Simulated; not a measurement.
CH₃Cl₃Zr⁻, that is ZrMeCl3 with one electron more. The state is a doublet with charge -1. Geometry PBE-D4/def2-SVP, that of the neutral singlet; atoms count from 1.

Cartesian coordinates in Å:
```
Zr -0.103 0.518 0.863
C 0.119 -0.600 -0.999
H 1.004 -0.239 -1.569
H -0.783 -0.477 -1.639
H 0.256 -1.685 -0.791
Cl -2.037 -0.351 1.862
Cl -0.313 2.758 0.203
Cl 1.857 0.076 2.071
```

In the def2 sets Zr takes a core potential; there is no spin–orbit coupling. The highest occupied level of the charge -1 doublet lies above zero (up to 0.95 eV). By energy differences its removal costs 0.77 eV (vertical, to the charge 0 singlet, at PBE0-D4/def2-TZVPD); a positive level beside a positive removal energy at the same level points to self-interaction error.

Problem. Estimate the Mulliken populations from the PBE0/def2-TZVPD orbitals of the program.

Solution. 
```
atom  charge (e)  spin (α − β)  d electrons
 Zr1        1.28          0.96         2.22
  C2       -1.08          0.00            –
  H3        0.24         -0.02            –
  H4        0.24          0.01            –
  H5        0.24          0.01            –
 Cl6       -0.64          0.01            –
 Cl7       -0.64          0.02            –
 Cl8       -0.64          0.02            –
```
Mulliken values and Mayer orders depend strongly on the basis. With diffuse functions, as here, like atoms can get unlike values, and bond orders can come out too low or too high.

Problem. Where does the spin sit?

Solution. Summed by element: Zr 0.96, C 0.00, H -0.01, Cl 0.05, of 1 unpaired in all. Largest on single atoms: Zr1 0.96, H3 -0.02, Cl8 0.02.

Problem. And the Mayer bond orders between bonded heavy atoms (over 0.3)?

Solution. Zr1–C2 0.87 (2.18 Å); Zr1–Cl6 0.69 (2.34 Å); Zr1–Cl7 0.70 (2.34 Å); Zr1–Cl8 0.70 (2.34 Å).
